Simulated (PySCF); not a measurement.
**Property card for `NC(=S)c1cccnc1`**

Species: C₆H₆N₂S.
SMILES with atom numbers: `[NH2:1][C:2](=[S:3])[c:4]1[cH:5][cH:6][cH:7][n:8][cH:9]1` (hydrogens: H10, H11 on N1; H12 on C5; H13 on C6; H14 on C7; H15 on C9)

Structural features include: pyridine-type ring nitrogen and thiocarbonyl.

From GFN2-xTB geometry:

* Point group of the GFN2-xTB geometry: C1
* Rotational constants A, B, C of the GFN2-xTB geometry: 3.189, 0.962, 0.759 GHz

From B3LYP/def2-SVPD ground state and vertical TDDFT (core frozen in the response) (PySCF):

* Dipole moment: 2.46 D
* HOMO energy: -6.11 eV
* LUMO energy: -2.28 eV
* HOMO–LUMO gap: 3.83 eV
* Lowest singlet excitation: 2.73 eV (454 nm, f = 0.003)
* Strongest line among the 8 lowest singlet transitions: S8 at 5.12 eV (242 nm, f = 0.161)
* Lowest triplet excitation (Tamm–Dancoff): 2.43 eV
* Static isotropic polarisability: 110.2 au
* Electronic spatial extent ⟨r²⟩ about the centre of nuclear charge: 1435 bohr²

Monoisotopic mass from the formula: 138.0252 u.

With B = h/(8π²I), that is 505.379 GHz u Å² over I, the principal moments of inertia are 158.5, 525.4 and 665.6 u Å² (most abundant isotopes); the inertial defect Ic − Ia − Ib is -18.3 u Å² (zero for a rigid planar frame, negative otherwise). The largest Löwdin shares of the HOMO are 0.75 on S3 and 0.11 on C2. The 8 singlets span 2.73 to 5.12 eV, and their oscillator strengths add up to 0.34. S1 lies 1.10 eV below the HOMO–LUMO gap; its leading configuration is HOMO→LUMO, weight 0.97. The vertical singlet–triplet gap S1 − T1 is 0.30 eV (TDDFT singlet less Tamm–Dancoff triplet; S1: HOMO→LUMO, weight 0.97; T1: HOMO→LUMO, weight 0.96).

Isolated species at its GFN2-xTB geometry (one conformer only).

Shape of the structure used: `[NH2:1][C:2](=[S:3])[c:4]1[cH:5][cH:6][cH:7][n:8][cH:9]1`: N1–C2–C4–C5 155°, H–N1–C2–S3 175°, H–N1–C2–S3 1°.

Cost: the TDDFT B3LYP/def2-SVPD run behind this (15 atoms in its input) took 50 s on one thread (processor not recorded).
